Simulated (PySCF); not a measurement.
1,1-dichloro-2,2-difluoroethane (C2H2Cl2F2), SMILES FC(F)C(Cl)Cl. Atoms are numbered in the order given.

```xyz
8

F     -1.4804    -1.3376     0.8243
C     -1.1308    -0.0893     0.4676
F     -1.6291     0.1654    -0.7467
C      0.3908     0.0164     0.4689
Cl     1.0973    -1.0771    -0.7219
Cl     0.8565     1.7028     0.1944
H     -1.5563     0.6273     1.1930
H      0.7680    -0.2772     1.4568
```

The structure is a stationary point at PBE0-D3(BJ)/def2-SVP. Other conformers were not sampled.

All values below come from PySCF with r2SCAN/def2-TZVP.

ESP charges are fitted to the potential on shells at 1.4 to 2.0 van der Waals radii. Atomic charges (e):

| atom | Löwdin | IAO | Mulliken | ESP fit | meta-Löwdin |
|---|---|---|---|---|---|
| F1 | 0.18 | -0.29 | -0.19 | -0.16 | -0.28 |
| C2 | -0.56 | 0.46 | 0.29 | 0.33 | 0.46 |
| F3 | 0.19 | -0.28 | -0.18 | -0.13 | -0.27 |
| C4 | -0.77 | -0.14 | 0.06 | -0.55 | -0.07 |
| Cl5 | 0.36 | -0.04 | -0.09 | 0.06 | -0.06 |
| Cl6 | 0.35 | -0.05 | -0.10 | 0.02 | -0.07 |
| H7 | 0.13 | 0.15 | 0.08 | 0.11 | 0.12 |
| H8 | 0.14 | 0.19 | 0.14 | 0.32 | 0.16 |

Computed Mayer and Wiberg (Löwdin basis) orders of the bonds:
```tsv
bond	Mayer	Wiberg
F1–C2	1.07	1.76
C2–F3	1.09	1.78
C2–C4	0.94	1.22
C4–Cl5	1.09	1.69
C4–Cl6	1.07	1.66
C2–H7	0.97	0.86
C4–H8	0.94	0.86
```
